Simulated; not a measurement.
Isolated molecules relaxed with PBE0-D4/def2-TZVP; ΔE leaves out vibrations. CBS: MP2 limit from def2 TZ/QZ plus the TZ coupled-cluster correction, frozen cores. DFT in def2-TZVPP. B3LYP here is the variant with VWN-RPA as its local correlation; programs differ in this. One conformer a species, not always the lowest.

`BNCS` → `BSCN`  (isomerisation)

`BNCS`:

```xyz
10

B     0.889   -1.478   -0.024
N     0.608   -0.120   -0.059
C    -0.669    0.473   -0.330
S    -1.441    1.329    1.079
H     0.006   -2.252   -0.255
H     2.004   -1.830    0.226
H     1.333    0.548    0.156
H    -1.367   -0.319   -0.601
H    -0.617    1.177   -1.163
H    -0.744    2.471    0.972
```

`BSCN`:

Z-matrix (Å, degrees):
```
C
S 1 1.823
N 1 1.441 2 111.2
H 1 1.098 2 104.5 3 -125.3
H 1 1.090 2 107.9 3 119.8
B 2 1.757 1 103.7 3 -70.5
H 3 1.013 1 110.6 2 174.3
H 3 1.012 1 111.1 2 -65.6
H 6 1.193 2 116.3 1 178.6
H 6 1.192 2 120.7 1 -2.5
```

Question: Is it downhill or uphill in electronic energy at CCSD(T)/CBS, and by how much? (Best estimate.)

Answer: The calculation gave: Uphill: ΔE = +50.8 kJ/mol.

Question: What do these levels give: BLYP-D4, B97M-V, B3LYP-D4, ωB97M-V, B2PLYP, PBE-QIDH, BHLYP, LC-ωPBE, MP2/def2-TZVPP, SCS-MP2/def2-TZVPP, CCSD(T)/def2-TZVPP, HF/CBS(def2)? (An estimate is asked.)

Answer: The calculation gave: BLYP-D4 54.2, B97M-V 45.7, B3LYP-D4 54.9, ωB97M-V 53.3, B2PLYP 54.2, PBE-QIDH 49.8, BHLYP 56.8, LC-ωPBE 53.3, MP2/def2-TZVPP 51.0, SCS-MP2/def2-TZVPP 53.3, CCSD(T)/def2-TZVPP 52.4, HF/CBS(def2) 56.7 kJ/mol.

Largest T1 diagnostic among the species: 0.013.

At CCSD(T), def2-SVP lies +9.3 kJ/mol from the extrapolated value and def2-TZVPP +1.5 kJ/mol. Leaving LDA and LC-ωPBE aside and taking each functional with its dispersion term where it has one, the values, not all of them listed here, spread over 13.1 kJ/mol, from B97M-V to CAM-B3LYP-D4. LDA lies +7.0 kJ/mol from PBE without D4.

Wall times of runs on species here (10 atoms): BLYP-D4/def2-TZVPP single point (2 runs), 2.6 to 3.4 s each; PBE0-D4/def2-TZVPP single point (2 runs), 3.4 to 4.1 s each; CAM-B3LYP-D4/def2-TZVPP single point (2 runs), 3.9 to 4.4 s each; B97M-V/def2-TZVPP single point (2 runs), 12 to 13 s each; PBE0-D4/def2-TZVP relaxation (2 runs), 46 to 71 s each; PBE0-D4/def2-TZVP vibrational analysis (2 runs), 2.4 to 2.9 min each. They ran on 2 threads of Arm Neoverse V1 or Intel Xeon Platinum 8375C. The hosts were shared, so the times are rough. The program was a development build.
